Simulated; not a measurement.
Reactions of `[F][GeH]([Cl])[O][SiH3]`.

Gas-phase electronic energies from the program, PBE0-D4/def2-TZVP geometries. CCSD(T)/CBS adds triple-zeta CCSD(T) − MP2 to the extrapolated MP2 energy (def2 sets, frozen cores). This one scheme is used for every species. DFT in def2-TZVPP. For Ge outer-core shells are correlated without core-valence functions, which leaves a few kJ/mol of doubt a bond. Scalar relativity is left out up to krypton. Each species was taken in one conformer, which may not be the lowest.

```tsv
reaction	CCSD(T)/CBS(def2) (kJ/mol)
`[F][GeH]([Cl])[O][SiH3]` + CH₃OH → `C[O][GeH]([Cl])[O][SiH3]` + H–F	17
`[F][GeH]([Cl])[O][SiH3]` → HCl + `[F][Ge][O][SiH3]`	?
`[F][GeH]([Cl])[O][SiH3]` + H₂ → `[F][GeH2][O][SiH3]` + HCl	61
`[F][GeH]([Cl])[O][SiH3]` → H–F + `[SiH3][O][Ge][Cl]`	100
`[F][GeH]([Cl])[O][SiH3]` + H–F → `[F][GeH]([F])[Cl]` + `O[SiH3]`	?
`[F][GeH]([Cl])[O][SiH3]` + `C=N` → `C=[N][GeH]([F])[Cl]` + `O[SiH3]`	42
`[F][GeH]([Cl])[O][SiH3]` + `CB(N)F` → `[F][GeH]([F])[O][SiH3]` + `CB(N)Cl`	?
`[F][GeH]([Cl])[O][SiH3]` + CH₄ → `[CH3][GeH]([F])[Cl]` + `O[SiH3]`	58
`[F][GeH]([Cl])[O][SiH3]` → `[F][Ge][Cl]` + `O[SiH3]`	98
`[F][GeH]([Cl])[O][SiH3]` + H₂S → `[F][GeH]([SH])[Cl]` + `O[SiH3]`	10
```

Question: Fill in the missing values. (Best estimate.)

Answer: Computed: `[F][GeH]([Cl])[O][SiH3]` → HCl + `[F][Ge][O][SiH3]`: +108.3 kJ/mol; `[F][GeH]([Cl])[O][SiH3]` + H–F → `[F][GeH]([F])[Cl]` + `O[SiH3]`: -0.8 kJ/mol; `[F][GeH]([Cl])[O][SiH3]` + `CB(N)F` → `[F][GeH]([F])[O][SiH3]` + `CB(N)Cl`: +49.8 kJ/mol.

Largest T1 diagnostic: 0.015, for `[F][Ge][O][SiH3]`.

Wall times of runs on species here (2 to 13 atoms): PBE0-D4/def2-TZVPP single point (21 runs), 0.05 to 6 s each on 2 to 4 threads, plus one NVIDIA H100 GPU for one of the runs; PBE0-D4/def2-TZVP vibrational analysis (19 runs), 0.15 s to 2.5 min each on 2 to 4 threads. They ran on various AMD EPYC, Arm Neoverse and Intel Xeon processors (where recorded). Some hosts and some GPUs were shared with other jobs. The program was a development build.
